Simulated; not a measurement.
## Ligand exchange through a proton shuttle

Start structure (C$_{3}$H$_{15}$NOSi, singlet), relaxed at PBE0-D4/def2-TZVP:

```
21
angstrom
Si -0.6491 -0.8181 0.2967
H 0.7456 -1.2286 0.6861
C -0.7638 -0.8156 -1.5629
C -0.9550 0.8969 0.9835
C -1.8146 -2.0610 1.0749
H 2.2071 1.6139 -0.8120
N 1.7513 1.7379 -1.7129
H 2.0552 0.0494 1.0225
O 2.6627 0.7934 1.1203
H -0.5119 -1.7925 -1.9829
H -1.7765 -0.5594 -1.8877
H -0.0712 -0.0668 -1.9595
H -1.9742 1.2229 0.7579
H -0.2664 1.6122 0.5279
H -0.8292 0.9286 2.0691
H -1.6155 -3.0709 0.7078
H -2.8536 -1.8173 0.8354
H -1.7156 -2.0731 2.1632
H 1.5684 2.7275 -1.8261
H 2.4259 1.4837 -2.4243
H 2.3805 1.2369 1.9233
```

The step: C₃H₁₀Si (C[SiH](C)C) + H₂O + NH₃ → C₃H₁₁NSi (C[Si](C)(C)N) + H₂O + H₂; bonds formed: Si1–N7, H2–H8, H6–O9; bonds broken: Si1–H2, H6–N7, H8–O9. Computed with an electronic-structure code (basis: def2-TZVPP and def2-QZVPP); correlated methods freeze the cores. Extrapolation: Hartree–Fock as exp(−7.88 √X), correlation as X^−2.97. Energies below are by CCSD(T) at an estimated basis limit (MP2 extrapolated from triple and quadruple zeta, plus CCSD(T) − MP2 in triple zeta).

Problem. What are the electronic barrier and the energy of the step, from the start structure to the end structure? (An estimate is asked for; the value comes from the calculation.)

Solution. The calculation gives: Barrier 1.791 eV; step energy -0.398 eV (downhill); reverse barrier, their difference, 2.189 eV. Barrier and step energy count from the start structure, the reverse barrier from the end structure.

The saddle point: One imaginary mode of 1143i cm⁻¹.
| pair | start (Å) | saddle (Å) | end (Å) |
| --- | --- | --- | --- |
| Si1–N7 | 4.04 | 1.88 | 1.76 |
| H2–H8 | 1.86 | 1.00 | 0.75 |
| H6–O9 | 2.15 | 1.38 | 0.98 |
| Si1–H2 | 1.51 | 1.98 | 4.60 |
| H6–N7 | 1.02 | 1.14 | 1.93 |
| H8–O9 | 0.97 | 1.24 | 2.48 |

Zero-point energy (harmonic, PBE0-D4): ZPE is 4.873 eV at the start and 4.791 eV at the saddle, so the barrier goes from 1.791 to 1.708 eV.

No T1 diagnostic of these runs exceeds 0.011.

For scale, one of the runs: CCSD(T)/def2-TZVPP, 407 basis functions, launched by `dft run in.yaml --threads 4 --pin off --events-out ev --progress --plain --max-ram 66560MiB --backend cuda --devices 0, --max-vram 37GiB`. The run took 33 s on 4 CPU threads of an AMD EPYC 7R13 and a share of one NVIDIA H100 (shared host), with 0.88 GiB of host memory at its peak.
